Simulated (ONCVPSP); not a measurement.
**neptunium, ONCV: configuration errors across variants**

| Quantity | Value |
| --- | --- |
| Element | neptunium |
| Generator | ONCVPSP 4.0.1 |
| Type | optimised norm-conserving Vanderbilt (ONCV) |
| Functional | BLYP |
| Relativity | fully relativistic |
| Frozen core | [Xe] 4f14 5d10 |
| Valence charge | 15 |
| Reference configuration | 5f4 6s2 6p6 6d1 7s2 |
| Partial waves | 6s+7s: rc 2.50 bohr, ncon 4, nbas 7, qcut 4.5 1/bohr, 2 projectors; 6p: rc 2.35 bohr, ncon 4, nbas 8, qcut 5 1/bohr, 2 projectors, debl 2.6 Ha; 6d: rc 3.75 bohr, ncon 4, nbas 9, qcut 4.3 1/bohr, 2 projectors, debl 3.2 Ha; 5f: rc 1.35 bohr, ncon 5, nbas 8, qcut 7 1/bohr, 2 projectors, debl 3.4 Ha |
| Local potential | polynomial inside 0.95 bohr (lpopt 3, dvloc0 0 Ha) |
| Core correction | Teter function, fcfact 2.75, rcfact 1.5 |

Open shells are filled in proportion to 2j + 1.

All-electron excitation energies from the reference (eV): (1) 5f4 6s2 6p6 6d1 7s1 6.747; (2) 5f4 6s2 6p6 6d1 7s0 19.065; (3) 5f4 6s2 6p6 6d1 7s0 7p2 6.713.

2 further variants failed, have other tests or another functional or relativity, and are left out.

A true bound ghost makes a file unfit for plane-wave use even where its test errors are small: the radial tests pick states by their node count and pass the ghost by.

Errors AE − PS in meV (a dash: test not solved or not reliable):

| change | (1) | (2) | (3) | bound ghosts | GHOST(+) flags above zero |
| --- | --- | --- | --- | --- | --- |
| base | -1.0 | -5.9 | -5.6 | s, p3/2, p1/2, f5/2 | d5/2, f7/2, d3/2, f5/2 |
| core correction Teter function, parameters optimised by the program | -5.3 | -37 | -22 | s, p3/2, p1/2, f5/2 | d5/2, f7/2, d3/2, f5/2 |
| core correction Teter function, fcfact 7.4, rcfact 1.5 | -1.6 | -10.0 | -8.8 | s, p3/2, p1/2, f5/2 | d5/2, f7/2, d3/2, f5/2 |
| core correction Teter function, fcfact 2.75, rcfact 1.64 | -1.7 | -11 | -8.8 | s, p3/2, p1/2, f5/2 | d5/2, f7/2, d3/2, f5/2 |
| p: qcut 4.9 | -1.0 | -5.9 | -5.7 | s, p3/2, p1/2, f5/2 | d5/2, f7/2, d3/2, f5/2 |

Q: Give the same row for: all radii but the core radius scaled by about 0.84 (s 2.10, p 1.96, d 3.14, f 1.14 bohr); local potential polynomial inside 0.80 bohr (lpopt 3, dvloc0 0 Ha).

A: -0.3, -2.3, -1.4; bound ghosts: s, p3/2, d5/2, f7/2, p1/2, d3/2, f5/2; GHOST(+) flags above zero: s.

Run times: 6 timed runs behind this needed 11 to 14 s of wall time each (median 12 s), on one thread (processor not recorded).
